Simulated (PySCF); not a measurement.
Inner-shell spinors of the heavy atoms in `[O+]#[C-]->[W](<-[C-]#[O+])(<-[C-]#[O+])(<-[C-]#[O+])(<-[C-]#[O+])<-[C-]#[O+]`, C₆O₆W

Geometry (Å), atoms numbered from 1 in this order:
```xyz
13

W     0.0005   -0.0005   -0.0003
C    -0.0103   -0.0031    2.0100
O    -0.0181   -0.0046    3.1469
C     0.0098    0.0036   -2.0106
O     0.0159    0.0079   -3.1473
C     2.0110    0.0084    0.0059
O     3.1478    0.0135    0.0075
C    -2.0099   -0.0092   -0.0078
O    -3.1466   -0.0149   -0.0120
C    -0.0096    2.0099    0.0030
O    -0.0173    3.1466    0.0055
C     0.0108   -2.0105   -0.0014
O     0.0162   -3.1473    0.0004
```

Method: core levels at PBE/pcJ-1 (dyall-v2z on W), isolated molecule, Gaussian nuclear model, structure from GFN2-xTB; PySCF 2.14.0. The geometry comes from tight binding, so the shape of the complex may be an artefact.

Spinor energies are not binding energies: they lack relaxation and carry the functional's self-interaction error, while the splittings of deep shells compare well with spectra.

List the spinor energies −ε of W1 between 25 eV and 9 keV with their spin–orbit splittings (spin–orbit X2C-1e with SNSO screening).

Results:


```csv
shell,−ε (eV),splitting (eV)
3s,2751.3,
3p1/2,2518.5,291.53
3p3/2,2227.0,
3d3/2,1835.8,63.16
3d5/2,1772.7,
4s,566.5,
4p1/2,470.1,67.65
4p3/2,402.4,
4d3/2,244.08,12.53
4d5/2,231.55,
4f5/2,33.23,2.20
4f7/2,31.03,
5s,77.73,
5p1/2,49.38,9.55
5p3/2,39.82,
```

The PBE/pcJ-1 W:dyall-v2z NMR shielding run behind this (13 atoms in its input) needed 3.2 min on 2 threads of Intel Xeon 6975P-C, with a peak memory of 3.5 GiB. The host was shared with other jobs.
